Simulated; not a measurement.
Task: All-electron calculation, non-relativistic Kohn-Sham, LB94 model potential, spin-polarised, spherical densities, point nucleus; open shells are filled with parallel spins first (spin-orbit coupling, left out, can overturn this in heavy ions). Program: a radial shooting solver on a logarithmic mesh with Libxc functionals. Response by self-consistent Sternheimer equations with the Hartree and adiabatic LDA kernel. For heavy and open-shell atoms this level of theory can miss by tens of per cent. Estimate the static dipole polarisabilities of Mn+ ([Ar] 3d5 4s1) and Ni2+ ([Ar] 3d8) and the C6 coefficients of the three pairs.

Result: alpha = 23.27 and 2.904 bohr^3; C6 = 110.4 (Mn+-Mn+), 24.75 (Mn+-Ni2+), 8.084 (Ni2+-Ni2+) hartree bohr^6.

Of two timed runs behind this, the shorter took 0.58 s of wall time and the longer 0.59 s, on one thread (processor not recorded).
